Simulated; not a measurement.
Input:

Input:
```yaml
crystal:
  periodic: [false, false, false]
  atoms:
    - {symbol: Re, position_ang: [0.21625911, -0.09152644, -0.10563916]}
    - {symbol: O, position_ang: [1.62850024, -0.68922334, -0.79549666]}
    - {symbol: Cl, position_ang: [0.50393465, 0.92872460, 1.89139570]}
    - {symbol: Cl, position_ang: [-0.85993252, 1.45442051, -1.35610997]}
    - {symbol: Cl, position_ang: [-1.36443947, -1.65501162, 0.30512075]}
basis:
  gaussian:
    orbitals: def2-TZVPP
hamiltonian:
  xc: pbe
magnetization: {spin_polarized: true, initial_magnetization: 2}
correlation: {method: rpa, electrons: outside_noble_gas}
```

Task: What final total energy does it print?

Result: -1532.66430 Eh (RPA@PBE/def2-TZVPP). The basis has 213 functions.

The spin state was set by rule; other spins were not relaxed.
